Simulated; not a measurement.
Results of a calculation; reference values are marked as such.
Species: the seaborgium ion Sg12+. Configuration: [Rn] 5f8. Code: a radial shooting solver on a logarithmic mesh with Libxc functionals. Model: scalar-relativistic Kohn-Sham, PBE, spin-polarised, spherical densities, finite nucleus; open shells are filled with parallel spins first (spin-orbit coupling, left out, can overturn this in heavy ions); Fermi nuclear charge, rms radius 5.97 fm (estimated from 0.836 A^(1/3) + 0.57 fm).

Unscreened Slater integrals over Kohn-Sham orbitals (cm^-1). They are taken over the spin-up orbitals.

F0(6p,6p): 170040
F2(6p,6p): 93925
F0(6p,5f): 195880
F2(6p,5f): 83276
G2(6p,5f): 39003
G4(6p,5f): 32038
F0(6p,6s): 181940
G1(6p,6s): 112400
F0(5f,5f): 259490
F2(5f,5f): 134080
F4(5f,5f): 90098
F6(5f,5f): 67234
F0(5f,6s): 219520
G3(5f,6s): 56959
F0(6s,6s): 198660

Derived for the open shells (J is the average intra-shell exchange parameter used in DFT+U). 5f: F4/F2 = 0.672, F6/F2 = 0.501, J = (286 F2 + 195 F4 + 250 F6)/6435 = 11300 cm^-1.

Time and hardware: the run behind this took 0.34 s of wall time on one thread (processor not recorded).
